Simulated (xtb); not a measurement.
xtb input:

```bash
xtb mol.xyz --gfn 2 --sp --chrg 1 --uhf 0
```
mol.xyz:
```
5

C     -1.04781679     0.10932284    -0.37262433
Si     0.55917462    -0.05617424     0.25288161
H     -1.75364330    -0.72226473    -0.31024367
H     -1.53931018     1.08500344    -0.38271922
H      1.75140953    -0.23223646    -0.61163372
```

Which total energy does the run end on?

-4.85204 Eh (GFN2-xTB).
